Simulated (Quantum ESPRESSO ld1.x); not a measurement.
Results of a calculation; reference values are marked as such.
Species: Am87+. Configuration: [He] 2s2 2p4.

Code: ld1.x of Quantum ESPRESSO 7.5. Model: scalar-relativistic Kohn-Sham, LDA (Slater exchange, VWN5 correlation), spin-polarised, spherical densities, point nucleus; open shells are filled with parallel spins first.

Energy parts (hartree):
total: -17414.205
kinetic: 22574.182
electron-nucleus: -40608.131
Hartree: 765.555
exchange-correlation: -145.810

Orbitals (lengths in bohr, moments of r in powers of bohr; <r^-3> diverges for s and p1/2; r(90%) holds 90 % of the orbital's charge):
\begin{tabular}{lrrrrrr}
orbital & occ. & eigenvalue (hartree) & <r> & <r^2> & <r^-3> & r(90%) \\ \hline
1s up & 1 & -4995.23 & 0.01297 & 0.0002375 & - & 0.0241 \\
1s down & 1 & -4993.42 & 0.01297 & 0.0002374 & - & 0.0241 \\
2s up & 1 & -1221.75 & 0.05345 & 0.003399 & - & 0.0834 \\
2s down & 1 & -1219.02 & 0.05349 & 0.003404 & - & 0.0835 \\
2p up & 3 & -1067.64 & 0.04989 & 0.003040 & 57690 & 0.0813 \\
2p down & 1 & -1064.59 & 0.04995 & 0.003048 & 57580 & 0.0814 \\
\end{tabular}

The highest occupied level is 2p down at -28969 eV. Summed over all electrons, <r^2> = 0.01945 bohr^2, which gives a Langevin (diamagnetic) susceptibility term of -0.0154 x 10^-6 cm^3/mol. The density falls to 0.001 e/bohr^3 at r = 0.24 bohr. For comparison, the ionisation energy in NIST's Atomic Spectra Database is 28040 eV (theoretical). In exact Kohn-Sham theory the highest level is minus the ionisation energy; the functional's error, spin-orbit coupling or QED terms that a run lacks, the filling of open shells and the uncertainty of a tabulated value can all part the two.

Beside tabulated values, note that scalar-relativistic runs lack spin-orbit coupling.

Time and hardware: the run behind this took 0.93 s of wall time on one thread (processor not recorded).
